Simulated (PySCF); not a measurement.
**`O=C[C@H]1CCC[Si@H]1F`, C5H9FOSi**

Molfile (atoms numbered from 1):
```
C5H9FOSi
     RDKit          3D

 17 17  0  0  0  0  0  0  0  0999 V2000
    3.3224   -0.2066   -0.2334 O   0  0  0  0  0  0  0  0  0  0  0  0
    2.2783   -0.0601    0.3464 C   0  0  0  0  0  0  0  0  0  0  0  0
    0.9507   -0.4566   -0.1681 C   0  0  1  0  0  0  0  0  0  0  0  0
   -0.0774   -0.8224    0.9065 C   0  0  0  0  0  0  0  0  0  0  0  0
   -1.4749   -0.6908    0.3023 C   0  0  0  0  0  0  0  0  0  0  0  0
   -1.5803    0.6871   -0.3641 C   0  0  0  0  0  0  0  0  0  0  0  0
    0.1382    1.0157   -1.1067 Si  0  0  1  0  0  4  0  0  0  0  0  0
    0.7012    2.4305   -0.5653 F   0  0  0  0  0  0  0  0  0  0  0  0
    2.2434    0.4419    1.3349 H   0  0  0  0  0  0  0  0  0  0  0  0
    1.0784   -1.2796   -0.8746 H   0  0  0  0  0  0  0  0  0  0  0  0
    0.0192   -0.1300    1.7468 H   0  0  0  0  0  0  0  0  0  0  0  0
    0.0932   -1.8329    1.2819 H   0  0  0  0  0  0  0  0  0  0  0  0
   -1.6136   -1.4701   -0.4497 H   0  0  0  0  0  0  0  0  0  0  0  0
   -2.2426   -0.8219    1.0658 H   0  0  0  0  0  0  0  0  0  0  0  0
   -1.8042    1.4454    0.3886 H   0  0  0  0  0  0  0  0  0  0  0  0
   -2.3959    0.7078   -1.0830 H   0  0  0  0  0  0  0  0  0  0  0  0
    0.3570    1.0544   -2.5383 H   0  0  0  0  0  0  0  0  0  0  0  0
  1  2  2  0
  2  3  1  0
  3  4  1  0
  4  5  1  0
  5  6  1  0
  6  7  1  0
  7  8  1  0
  7  3  1  0
  2  9  1  0
  3 10  1  6
  4 11  1  0
  4 12  1  0
  5 13  1  0
  5 14  1  0
  6 15  1  0
  6 16  1  0
  7 17  1  6
M  END
```

Theory: TDDFT CAM-B3LYP/def2-SVPD circular dichroism and optical rotation, one conformer, gas phase (PySCF). Geometry: GFN2-xTB.

The molecule is flexible and this is one conformer; a measurement averages over conformers. States above about 8.8 eV (minus the energy of the highest occupied orbital) lie near or above the ionisation threshold and depend on the basis.

(1) Draw the ECD and absorption spectra from the lowest 16 states, each a Gaussian of half-width 0.2 eV at 1/e height.

Answers

(1) 
```tsv
E (eV)	λ (nm)	Δε (L mol⁻¹ cm⁻¹)	ε (L mol⁻¹ cm⁻¹)
3.82	325	-0.02	0.169
3.92	316	-0.20	1.6
4.02	308	-1.14	9.22
4.12	301	-3.98	32.2
4.22	294	-8.43	68.1
4.32	287	-10.83	87.5
4.42	281	-8.43	68.1
4.52	274	-3.98	32.2
4.62	268	-1.14	9.22
4.72	263	-0.20	1.6
4.82	257	-0.02	0.169
4.92	252	0.00	0
5.02	247	0.00	0
5.12	242	0.00	0
5.22	238	0.00	0
5.32	233	0.00	0
5.42	229	0.00	0
5.52	225	0.00	0
5.62	221	0.00	0
5.72	217	0.00	0
5.82	213	0.00	0
5.92	209	0.00	0
6.02	206	0.00	0
6.12	203	0.00	0
6.22	199	0.00	0.201
6.32	196	-0.01	4.13
6.42	193	-0.07	51.3
6.52	190	-0.53	387
6.62	187	-2.37	1780
6.72	185	-6.03	5020
6.82	182	-7.78	8850
6.92	179	-1.56	10100
7.02	177	+9.48	8070
7.12	174	+13.57	4840
7.22	172	+6.88	2280
7.32	169	-5.36	1130
7.42	167	-18.19	1770
7.52	165	-25.58	4440
7.62	163	-23.38	7940
7.72	161	-15.38	9070
7.82	159	-6.79	6560
7.92	157	+1.41	3360
8.02	155	+6.07	2290
8.12	153	-1.32	3330
8.22	151	-25.35	5080
8.32	149	-54.20	6390
8.42	147	-59.73	6610
8.52	146	-31.11	5410
8.62	144	+5.34	3630
8.72	142	+25.08	2600
```
Δε uses R in velocity form, ε uses f in length form. Only the states computed contribute, so the short-wavelength end is incomplete.

Time and hardware: the PySCF run behind this (17 atoms in its input) took 2.7 min of wall time on one thread of Arm Neoverse V1, with a peak memory of 1.1 GiB. The host was shared, so the time is rough.
